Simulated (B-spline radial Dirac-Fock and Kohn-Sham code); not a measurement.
## Subshell cross sections of Ra⁶⁺, photon energy 821 eV

System: the Ra⁶⁺ ion in the configuration [Xe] 4f14 5d10 6s2 6p2.

The run's input, task.json:

```json
{"items": [{
  "Z": 88,
  "q": 6,
  "cfg": [[1, 0, 2], [2, 0, 2], [2, 1, 6], [3, 0, 2], [3, 1, 6], [3, 2, 10], [4, 0, 2], [4, 1, 6], [4, 2, 10], [4, 3, 14], [5, 0, 2], [5, 1, 6], [5, 2, 10], [6, 0, 2], [6, 1, 2]],
  "A": 226,
  "rrms": 5.7211,
  "do": ["binding", "quiet", "photo", "scan"],
  "hv": [51.0, 97.1, 342.0, 408.0, 801.0, 821.0, 829.0, 907.0, 1170.0, 2480.0, 2910.0, 3140.0, 3520.0, 4120.0, 4600.0, 7220.0, 7460.0, 9640.0, 9700.0, 9870.0, 15700.0, 19300.0, 40200.0, 103000.0]
}]}
```

Launch: `python xray_run.py task.json out`

The computed values come from an atomic code on a B-spline grid: independent-particle photoionisation in a Dirac-Hartree-Slater potential with a Latter tail, all multipoles, thresholds from Dirac-Fock ΔSCF. The asymmetry parameter β is from the dipole term alone. Kinetic energies are from the vacuum level. Open shells are spread statistically over j, without multiplet splitting.

The last column is dσ/dΩ = σ/(4π) · [1 − (β/2) P₂(cos θ)] at θ = 0° from the beam of unpolarised light.

| subshell | electrons | binding (eV) | kinetic (eV) | σ (kb) | β | dσ/dΩ (kb/sr) |
| --- | --- | --- | --- | --- | --- | --- |
| 4d3/2 | 4 | 717.8 | 103.2 | 224 | -0.40 | 21.4 |
| 4d5/2 | 6 | 684.5 | 136.5 | 376 | -0.07 | 30.9 |
| 4f5/2 | 6 | 363.4 | 457.6 | 947 | 0.64 | 51.3 |
| 4f7/2 | 8 | 355.5 | 465.5 | ? | ? | ? |
| 5s | 2 | 332.5 | 488.5 | 21.3 | 1.61 | 0.328 |
| 5p1/2 | 2 | 274.0 | 547.0 | 16.3 | 0.92 | 0.703 |
| 5p3/2 | 4 | 234.8 | 586.2 | 61.5 | 1.00 | 2.45 |
| 5d3/2 | 4 | 146.6 | 674.4 | 56.8 | 0.66 | 3.02 |
| 5d5/2 | 6 | 140.9 | 680.1 | 87.8 | 0.97 | 3.60 |
| 6s | 2 | 99.64 | 721.4 | 5.36 | 1.67 | 0.0695 |
| 6p1/2 | 0.67 | 83.68 | 737.3 | 1.29 | 1.12 | 0.0448 |
| 6p3/2 | 1.33 | 75.95 | 745.1 | 4.44 | 1.13 | 0.153 |

Task: What are σ and β for 4f7/2?

Result: σ = 1230 kb, the largest of all subshells and 41 % of the total, and β = 0.67, which gives dσ/dΩ = 65.1 kb/sr.

Run: 11 s of CPU time on 1 thread of Intel(R) Xeon(R) Platinum 8488C (shared host), peak memory 0.45 GiB.
